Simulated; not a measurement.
A nudged elastic band was laid between two geometries of BH₄NSSi (8 atoms, charge 0, multiplicity 1).

Computed with RKS BHLYP-D4/def2-SVP.

| Property | Result |
| --- | --- |
| movable images | 7 |
| climbing image | yes |
| spring | 5.0 eV/Å² |
| optimiser | quadratic models (default) |
| start path | through a guess of the saddle point |
| force threshold | 0.05 eV/Å |
| iteration limit | 60 |
| end points | relaxed |

Initial state:

```xyz
8
Properties=species:S:1:pos:R:3
N -0.613 1.594 -0.276
B -0.198 0.280 -0.261
Si 0.626 -1.275 0.538
S -0.274 -1.093 -1.436
H -1.079 2.008 -1.065
H -0.476 2.218 0.498
H 2.080 -1.533 0.543
H -0.066 -2.199 1.460
```

Final state:

```xyz
8
Properties=species:S:1:pos:R:3
N -0.389 1.435 -0.209
B 0.014 0.115 -0.277
Si 1.020 -1.942 0.275
S -0.365 -1.221 -1.365
H -1.039 1.827 -0.868
H -0.062 2.081 0.486
H 0.877 -0.170 0.624
H -0.058 -2.125 1.333
```

(1) What changes between the two ends?

(2) Give the energies along the band, and the barrier.

(3) What is the geometry of the highest image?

(4) What are the harmonic wavenumbers there?

Answers

(1) Bonds formed: B2–H7.

(2) The run converged. The highest image is number 4 of 0 to 8, 1.46 eV above the first end and 0.79 eV above the last; the last end lies 0.67 eV above the first. A vibrational analysis at the climbing image gives one clearly imaginary mode, 595i cm⁻¹: a first-order saddle point.

| image | path coordinate (Å) | energy (eV) | B2–H7 (Å) |
| --- | --- | --- | --- |
| 0 | 0.00 | 0.00 | 3.02 |
| 1 | 0.39 | 0.09 | 2.95 |
| 2 | 0.78 | 0.44 | 2.80 |
| 3 | 1.18 | 1.08 | 2.59 |
| 4 | 1.57 | 1.46 | 2.41 |
| 5 | 2.05 | 1.30 | 1.96 |
| 6 | 2.53 | 0.88 | 1.42 |
| 7 | 3.01 | 0.70 | 1.30 |
| 8 | 3.49 | 0.67 | 1.28 |

(3) 
```xyz
8
Properties=species:S:1:pos:R:3:forces:R:3
N -0.531 1.361 -0.178 0.01 -0.04 0.00
B -0.208 0.051 -0.429 0.00 0.02 0.01
Si 0.733 -1.703 0.379 0.00 -0.01 0.00
S -0.272 -1.259 -1.552 0.00 0.00 0.00
H -1.015 1.941 -0.843 0.00 0.00 0.00
H -0.301 1.820 0.684 -0.01 0.01 0.00
H 1.866 -0.749 0.493 0.00 0.00 0.00
H -0.273 -1.463 1.446 0.00 0.00 0.00
```

(4) 595i, 240, 285, 396, 407, 475, 510, 529, 649, 708, 983, 991, 1502, 1651, 2238, 2263, 3697, 3803 cm⁻¹.

The run took 3.4 min on 2 threads of Arm Neoverse N1, on a shared host, peak memory 0.17 GiB.
